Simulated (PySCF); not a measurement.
C4H13PSi2.
SMILES: `[SiH3]P[SiH2]C1CCC1`

Torsions of this conformer, `[SiH3:1][PH:2][SiH2:3][CH:4]1[CH2:5][CH2:6][CH2:7]1`: Si1–P2–Si3–C4 -75°, P2–Si3–C4–C5 72°.

The closed-shell ground state was solved at several levels (PySCF, density fitting, gas phase, non-relativistic). Geometry: PBE0-D3(BJ)/def2-SVP, one conformer, isolated molecule.

```csv
level,basis functions,HOMO (eV),LUMO (eV),gap (eV),dipole (D)
KT3/pcSseg-1,205,-6.26,-0.68,5.58,1.23
PBE0/pcSseg-1,205,-7.28,0.14,7.42,1.35
```

Problem. Estimate the row for CAM-B3LYP/def2-SVPD, a basis of 256 functions; the other rows only guide the guess.

Solution. HOMO -8.45 eV, LUMO 0.94 eV, gap 9.39 eV, dipole 1.14 D.

Problem. Over all these levels, which gives the widest orbital gap and which the narrowest?

Solution. CAM-B3LYP/def2-SVPD (range-separated hybrid) has the widest, 9.39 eV, and KT3/pcSseg-1 (GGA) the narrowest, 5.58 eV. Functional and basis both differ between the two, so the spread mixes both effects.

Problem. How far do the dipole and the HOMO energy spread over the levels?

Solution. The dipole runs from 1.14 to 1.35 D (mean 1.24 D) and the HOMO from -8.45 to -6.26 eV.

Wall times with 20 atoms in the input: PBE0/pcSseg-1 NMR shielding, 2.3 min; KT3/pcSseg-1 NMR shielding, 2.3 min; TDDFT CAM-B3LYP/def2-SVPD, 12 min. They ran on one thread of Intel Xeon at 2.5 GHz. The times give a sense of scale, and aren't a controlled comparison. The hosts were shared with other jobs, which can slow a run.
